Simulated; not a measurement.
input.yaml

```yaml
crystal:
  periodic: [false, false, false]
  atoms:
    - { symbol: B, position_ang: [0.043309, -0.437547, -0.054152] }
    - { symbol: Cl, position_ang: [-0.306232, 0.371133, 2.262955] }
    - { symbol: H, position_ang: [1.033764, 0.177665, -0.341763] }
    - { symbol: F, position_ang: [-1.116374, -0.20368, -0.646895] }
    - { symbol: "N", position_ang: [0.153848, -1.760532, 0.646813] }
    - { symbol: H, position_ang: [-0.596676, -2.422758, 0.457279] }
    - { symbol: H, position_ang: [1.065089, -2.211785, 0.633047] }
    - { symbol: H, position_ang: [-0.057428, -1.041298, 1.732216] }
basis:
  gaussian: { orbitals: def2-SVP }
hamiltonian:
  xc: pbe0
  dispersion: d4
phonons: {}
```

Run as:

```bash
$ dft run input.yaml --threads 1 --pin off --max-ram 2048MiB --backend cpu --events-out ev --progress --plain --runs-dir out
```

Hardware: 1 thread of Arm Neoverse V2 (shared host).

Q: Roughly how long does this run take, and how much memory?

A: 73 s, with a peak of 0.15 GiB, for 0 ionic steps.
